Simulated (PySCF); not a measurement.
A side-by-side comparison of computed properties.

First species: C5H11NO2Si.
Numbering: `[CH3:1]/[C:2](=[N:3]\[SiH3:4])[C@H:5]([CH3:6])[O:7][CH:8]=[O:9]` (hydrogens: H10, H11, H12 on C1; H13, H14, H15 on Si4; H16 on C5; H17, H18, H19 on C6; H20 on C8)

Second species: C5H4Cl2O2S2.
SMILES: `ClS(=O)(c1cc(C)c(s1)Cl)=O`

Levels: PBE0/pcSseg-1 for dipole moment, HOMO energy, LUMO energy and HOMO–LUMO gap; GFN2-xTB for rotational constant A and rotational constant C. Geometries: GFN2-xTB. Each structure is a single optimised conformer of the isolated species, non-relativistic unless stated. Electronic properties by PySCF.

The conformers computed, where there is a choice (atom-mapped SMILES and torsion angles):
- `[CH3:1]/[C:2](=[N:3]\[SiH3:4])[C@H:5]([CH3:6])[O:7][CH:8]=[O:9]`: C1–C2–C5–C6 137°, C2–C5–O7–C8 -100°, C5–O7–C8–O9 1°
- `[CH3:1][c:2]1[cH:3][c:4]([S:5](=[O:6])(=[O:7])[Cl:8])[s:9][c:10]1[Cl:11]`: C3–C4–S5–O6 157°

Values for the first species:

- Dipole moment: 2.04 D
- HOMO energy: -6.96 eV
- LUMO energy: -0.60 eV
- HOMO–LUMO gap: 6.36 eV
- Rotational constant A: 2.675 GHz
- Rotational constant C: 0.624 GHz

Problem. Estimate the same properties for the second species, and the change in each.

Solution. 
```
             property      first     second  second less first
        dipole moment     2.04 D     4.82 D            +2.78 D
          HOMO energy   -6.96 eV   -7.62 eV           -0.66 eV
          LUMO energy   -0.60 eV   -2.34 eV           -1.74 eV
        HOMO–LUMO gap    6.36 eV    5.28 eV           -1.08 eV
rotational constant A  2.675 GHz  1.365 GHz         -1.310 GHz
rotational constant C  0.624 GHz  0.339 GHz         -0.285 GHz
```

On the first: The dipole matches unit charges of opposite sign 0.42 Å apart (1 e·Å = 4.8032 D).

On the second: The dipole matches unit charges of opposite sign 1.00 Å apart (1 e·Å = 4.8032 D).

Timing: of two timed runs behind this (PBE0/pcSseg-1 NMR shielding; inputs of 15 to 20 atoms), the shorter took 36 s of wall time and the longer 53 s, on one thread of Arm Neoverse V1 or Arm Neoverse V2. The hosts were shared with other jobs, which can slow a run.
